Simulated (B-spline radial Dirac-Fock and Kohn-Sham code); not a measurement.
# Core and valence levels of Lr⁷²⁺

System: the Lr⁷²⁺ ion, configuration 1s2 2s2 2p6 3s2 3p6 3d10 4s2 4p1; nuclear rms radius 5.9465 fm (A = 266).

Model: ΔSCF Dirac-Fock with Breit, self-energy and vacuum polarisation, finite nucleus, configuration average. Program: a radial finite-basis atomic code. Electron correlation is not included. Energies are counted from the vacuum level.

All terms are in eV, carry their sign (relaxation lowers the binding energy) and add up to the binding energy; ⟨r⟩ is the mean radius of the orbital in the initial state.

```
subshell  −ε (Koopmans)  relaxation    Breit      QED  binding energy  ⟨r⟩ (bohr)
      1s       159191.7      -67.08  -716.62  -386.14        158021.9       0.011
      2s        35240.2      -23.97   -96.53   -69.53         35050.2       0.047
   2p1/2        34282.4      -29.97  -159.16   -10.11         34083.2       0.037
   2p3/2        27413.8      -22.31   -76.84   -10.20         27304.4       0.049
      3s        12662.9       -4.41   -22.57   -16.88         12619.0       0.121
   3p1/2        12234.5       -5.52   -36.41    -3.08         12189.5       0.113
   3p3/2        10521.7       -3.75   -17.18    -3.17         10497.6       0.132
   3d3/2         9899.3       -5.47   -16.14     0.85          9878.6       0.113
   3d5/2         9574.9       -4.75   -11.16     0.10          9559.1       0.119
      4s         6214.0       -0.47    -7.96    -5.83               ?       0.241
      4p         5640.4       -0.41    -7.97    -1.12          5630.9       0.262
```

Question: Which binding energy belongs in the row of 4s?

Answer: 6199.8 eV, the sum of the terms in that row (to rounding).

For the deepest level, K (1s), the Breit terms make up -0.453 % of the binding energy, QED -0.244 % and orbital relaxation -0.042 %.

Spin-orbit splittings: 2p 6778.8 eV, 3p 1691.9 eV, 3d 319.5 eV.

Going to the tabulated ground configuration of the next ion removes an electron from N2,3 (4p), computed at 5630.9 eV. NIST lists 6030 ± 70 eV as the ionisation energy of this species (theoretical), +399.11 eV from the computed value. Where a p, d or f shell is open in either ion the computed value averages over both j values and all terms, while the table refers to the lowest levels; that difference holds spin-orbit splitting (largest in heavy or highly charged ions), term energies where several electrons share open shells, and correlation, and it can reach 10 % or more.
